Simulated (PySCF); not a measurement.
C4H3CoO4Si: core ionisation energies

Species: Co(SiH3)(CO)4, C₄H₃CoO₄Si (singlet state).
Geometry (PBE0-D3(BJ)/def2-SVP, Å), atoms numbered from 1 in this order:
```xyz
13
C4H3CoO4Si angstrom
Co     0.0011   -0.0010   -0.6180
Si     0.0206   -0.0111    1.7101
H      0.7623    1.1714    2.2482
H      0.6821   -1.2440    2.2385
H     -1.3705    0.0341    2.2582
C     -0.0099    0.0075   -2.3949
O     -0.0173    0.0096   -3.5330
C      1.7617   -0.0072   -0.4035
O      2.8968   -0.0106   -0.2807
C     -0.8832    1.5149   -0.3698
O     -1.4592    2.4882   -0.2155
C     -0.8894   -1.5144   -0.3819
O     -1.4645   -2.4895   -0.2356
```

Computed, not measured: PySCF 2.14.0, delta-SCF UKS SCAN, pcX-2 on the ionised atom (unc-x2c-TZVPall on a metal), pcseg-1 elsewhere, spin-free X2C. Binding energies are ΔSCF values: E(core-ionised, relaxed orbitals) − E(ground state) at a fixed geometry, referred to the vacuum level.

Task: What binding energy does each computed site have?

Result: 
| atom(s) | environment | level | binding energy (eV) | 2p1/2 (eV) | count |
| --- | --- | --- | --- | --- | --- |
| Si2 | silicon bonded to Co and 3 H | Si 2p3/2 | 106.79 | 107.41 | 1 |
| C6 | carbon bonded to Co and O | C 1s | 294.06 | – | 1 |
| O7/O9/O11/O13 | oxygen bonded to C | O 1s | 540.20 | – | 4 |
| Si2 | silicon bonded to Co and 3 H | Si 1s | 1846.61 | – | 1 |

Task: Give the binding energy of C 1s of C6 in hartree and in kJ/mol.

Result: 294.06 eV = 10.8065 Eh = 28372 kJ/mol.

Task: Which effective nuclear charge Zeff reproduces each element's mean 1s value in the hydrogen-like formula E = 13.606 eV × Zeff²?

Result: C (Z = 6): mean 294.1 eV, Zeff = 4.65, Z − Zeff = 1.35; O (Z = 8): mean 540.2 eV, Zeff = 6.30, Z − Zeff = 1.70; Si (Z = 14): mean 1846.6 eV, Zeff = 11.65, Z − Zeff = 2.35. Means run over the listed sites, weighted by atom count.

One atom of each set of topologically equivalent atoms was ionised and stands for the set; in this conformer not all members are related by symmetry, and their own values weren't computed. The list is incomplete; no value stands for C 1s of C8, C10, C12. Spin contamination (⟨S²⟩ against 0.75 for a pure doublet) is marked for C 1s of C6 (0.99), which makes this value less certain. The 2p values aren't plain energy differences: one relaxed spin-free 2p hole is combined with a matrix within the shell (ground-state 2p orbital-energy differences and spin–orbit coupling). 2p3/2, the mean of its two sublevels, lies a third of the splitting below the shell's mean and 2p1/2 two thirds above it; the statistical areas are 2:1. 2p1/2 minus 2p3/2 (ligand field included): Si 0.62 eV. No level of cobalt is listed. Isolated species at its PBE0-D3(BJ)/def2-SVP geometry, gas phase. Metal 2p energies of this one-determinant scheme are less reliable than its 1s energies.

Cost: the PySCF run behind this (13 atoms in its input) took 96 s of wall time on one thread of Arm Neoverse V1, with a peak memory of 0.97 GiB. The host was shared, so the time is rough.
